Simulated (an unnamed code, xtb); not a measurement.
# Relative energy of two isomers of C4H9BFP

Structure I: `[BH3-][P@@H+]1CC=C(F)C1`, a singlet. Structure II: `C[C@H](F)/C=C\BP`, a singlet. Both are isolated molecules in the gas phase, relaxed with B3LYP-D3(BJ)/def2-SVP; the shapes shown needn't be the lowest conformers.

I (Å):

| atom | x (Å) | y (Å) | z (Å) |
| --- | --- | --- | --- |
| C | -0.0262 | -0.0519 | 1.3085 |
| C | -0.5398 | 0.9152 | 2.3439 |
| C | 0.2149 | 2.0001 | 2.5498 |
| C | 1.4858 | 2.1791 | 1.7693 |
| B | 2.2450 | 0.5591 | -0.9405 |
| F | -0.1081 | 2.9754 | 3.4027 |
| P | 1.6884 | 0.5515 | 0.8975 |
| H | 2.2131 | -0.6127 | -1.2821 |
| H | 1.3857 | 1.2554 | -1.4647 |
| H | 3.3606 | 1.0534 | -0.9420 |
| H | 2.4835 | -0.1688 | 1.8246 |
| H | 0.0045 | -1.0957 | 1.6589 |
| H | -0.6294 | -0.0392 | 0.3841 |
| H | -1.4866 | 0.7604 | 2.8655 |
| H | 2.3457 | 2.4141 | 2.4156 |
| H | 1.3978 | 2.9895 | 1.0257 |

II (Å):

```xyz
16

C    -0.7829   -0.5527    1.6586
C     0.6013   -0.9082    1.1364
C     1.5325    0.2680    1.1354
C     1.9084    1.0147    0.0759
B     1.5374    0.8782   -1.4194
F     1.1509   -1.8845    1.9680
P     1.0580   -0.6974   -2.3625
H    -0.7132   -0.0921    2.6562
H    -1.2794    0.1545    0.9775
H    -1.3966   -1.4630    1.7351
H     0.5141   -1.3500    0.1317
H     1.8619    0.5459    2.1457
H     2.5217    1.8925    0.3238
H     1.4513    1.8900   -2.0753
H     1.6824   -0.4445   -3.6138
H     1.9687   -1.6681   -1.8623
```

**Question.** Estimate which is lower in electronic energy at CCSD(T)/def2-SVP + ΔMP2/def2-TZVPP, and by roughly how much.

**Answer.** Not settled: CCSD(T)/def2-SVP + ΔMP2/def2-TZVPP gives E(II) − E(I) = +21.2 kJ/mol, but this leans on the basis-set step: CCSD(T) alone gives +0.5 kJ/mol.

How the difference moves with the method:

```json
{"level": "GFN2-xTB", "geometry": "GFN2-xTB", "E(II) − E(I) (kJ/mol)": "+82.2", "departure from the last row (kJ/mol)": "+61.0", "job, with rough time for the two": "optimisation"}
{"level": "HF/STO-3G", "geometry": "GFN2-xTB", "E(II) − E(I) (kJ/mol)": "+88.1", "departure from the last row (kJ/mol)": "+66.9", "job, with rough time for the two": "single point, 0.4 s"}
{"level": "r2SCAN-D4/def2-SVP", "geometry": "GFN2-xTB", "E(II) − E(I) (kJ/mol)": "+28.3", "departure from the last row (kJ/mol)": "+7.1", "job, with rough time for the two": "single point, 4.2 s"}
{"level": "B3LYP-D3(BJ)/def2-SVP", "geometry": "B3LYP-D3(BJ)/def2-SVP", "E(II) − E(I) (kJ/mol)": "+10.2", "departure from the last row (kJ/mol)": "−11.0", "job, with rough time for the two": "optimisation, 54 s"}
{"level": "HF/def2-SVP", "geometry": "B3LYP-D3(BJ)/def2-SVP", "E(II) − E(I) (kJ/mol)": "−34.8", "departure from the last row (kJ/mol)": "−56.0", "job, with rough time for the two": "part of the CCSD(T) run"}
{"level": "MP2/def2-SVP", "geometry": "B3LYP-D3(BJ)/def2-SVP", "E(II) − E(I) (kJ/mol)": "+15.3", "departure from the last row (kJ/mol)": "−5.9", "job, with rough time for the two": "part of the CCSD(T) run"}
{"level": "CCSD(T)/def2-SVP", "geometry": "B3LYP-D3(BJ)/def2-SVP", "E(II) − E(I) (kJ/mol)": "+0.5", "departure from the last row (kJ/mol)": "−20.8", "job, with rough time for the two": "single point"}
{"level": "CCSD(T)/def2-SVP + ΔMP2/def2-TZVPP", "geometry": "B3LYP-D3(BJ)/def2-SVP", "E(II) − E(I) (kJ/mol)": "+21.2", "departure from the last row (kJ/mol)": "", "job, with rough time for the two": "single point, 81 s"}
```

As drawn, II has 1 C–B, 1 C–H, 1 P–H in place of 2 C–P, 2 B–H. Structure I has a 5-membered ring, II no ring.

HF/def2-SVP puts the two in the other order. CCSD(T)/def2-SVP finds them nearly level. The largest departure from CCSD(T)/def2-SVP + ΔMP2/def2-TZVPP is that of HF/STO-3G, 66.9 kJ/mol. The last row adds to CCSD(T) the change of the MP2 difference between the two basis sets, here +20.8 kJ/mol, a large step that makes the value less sure.

With thermal terms from frequencies at re-optimised GFN2-xTB minima (ideal gas, soft modes damped towards free rotors, one conformer each, 298.15 K, 1 atm): on the last row, ΔE + ΔZPE = +24.1, ΔH = +26.8, ΔG = +20.0 kJ/mol.

The correlated steps freeze 11 core orbitals. Programs: unnamed code, xtb 6.7.1; the last row on 4 threads of Arm Neoverse V1 on a shared host.
